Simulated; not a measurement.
The numbers below are computed, except where a source is named.
Numerical settings for the actinium ion Ac+, [Rn] 7s2. Level of theory: Dirac Kohn-Sham, PBE, spin-unpolarised, spherical densities, point nucleus (a radial shooting solver on a logarithmic mesh with Libxc functionals). The defaults (mesh step 0.008 in ln r, mesh end at 40 bohr or more with all orbitals vanishing there, Anderson mixing 0.5 over 9 steps, residual threshold near 1e-9 with the energy settled to 1e-9 hartree or 1e-11 of itself, here a cap of 77 iterations) give E = -25785.895 hartree and 7s1/2 at -9.258 eV in 15 iterations. Run on one thread of a shared host, so times are rough (Arm Neoverse N1): 0.27 s of CPU time, 0.27 s wall, 15 iterations on 2686 mesh points. Changes against that run (0 stands for a change within the tolerance of the run):

setting                     iterations         converged  E (mhartree)  e(7s1/2) (meV)  CPU (s)
mesh step in ln r 0.03              15               yes       +0.0187               0     0.09
mesh step in ln r 0.05              15               yes        +0.345         +0.0166     0.07
mesh step in ln r 0.005             15               yes             0               0     0.42
mesh end (bohr) 5                   14               yes          +312       +5.71e+03     0.24
mesh end (bohr) 2                   13  level above zero     +3.34e+04       +2.58e+05     0.18
residual threshold 0.01              9               yes             0          +0.227      0.2
residual threshold 1e-13            25               yes             0               0     0.36
mixing 0.2                          18               yes             0               0     0.31
linear mixing, mixing 0.8           41               yes             0               0     0.61
linear mixing, mixing 0.05          77                no        +0.176           -53.3      1.1
mixing history 20                   16               yes             0               0     0.28
iteration cap 8                      8                no             0          +0.227     0.15

Settled on a wrong energy, with an occupied level pushed above zero by the early mesh end: mesh end (bohr) 2 (+33.4 hartree). Apart from these: settings that end as converged yet miss the energy by more than 1 mhartree: mesh end (bohr) 5 (+0.312 hartree). A mesh that ends early acts as a hard wall.
